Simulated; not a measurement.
**MP2, SCS-MP2 and SOS-MP2 from spin components**

System: C₄H₅, charge -1, singlet, geometry from GFN2-xTB (a gas-phase anion, which may not be bound at this level). Level: MP2/def2-SVP. Sums are taken with unrounded values, so a last digit can differ.

Input for the program:
Input:
```yaml
crystal:
  periodic: [false, false, false]
  atoms:
    - {symbol: C, position_ang: [-0.02689703, 0.01898413, 2.00101260]}
    - {symbol: C, position_ang: [-0.00904766, -0.04049079, 0.66114669]}
    - {symbol: C, position_ang: [0.00789498, -0.42450959, -0.53346907]}
    - {symbol: C, position_ang: [0.02444904, 0.23607485, -1.86598431]}
    - {symbol: H, position_ang: [-0.95631018, 0.02398960, 2.57125672]}
    - {symbol: H, position_ang: [0.88696065, 0.03044252, 2.59575182]}
    - {symbol: H, position_ang: [-0.01375398, 1.34661131, -1.85047335]}
    - {symbol: H, position_ang: [0.93433358, -0.04072948, -2.41968026]}
    - {symbol: H, position_ang: [-0.82962597, -0.10066542, -2.47309051]}
basis:
  gaussian:
    orbitals: def2-SVP
total_charge: -1
magnetization: {spin_polarized: false}
correlation: {method: mp2}
```

It gave an SCF energy of -154.132504 Eh, a same-spin correlation energy of -0.132277 Eh and an opposite-spin one of -0.410419 Eh.

**Question.** Work out the MP2, SCS-MP2 (6/5 and 1/3) and SOS-MP2 (1.3 and 0) correlation and total energies.

**Answer.** MP2: -0.410419 + (-0.132277) = -0.542696 Eh, total -154.675200 Eh, as the program printed. SCS-MP2: 1.2 × (-0.410419) + (-0.132277)/3 = -0.536595 Eh, total -154.669100 Eh. SOS-MP2: 1.3 × (-0.410419) = -0.533545 Eh, total -154.666049 Eh. Opposite spins carry 76 % of the MP2 correlation; same-spin pairs are already kept apart by exchange.
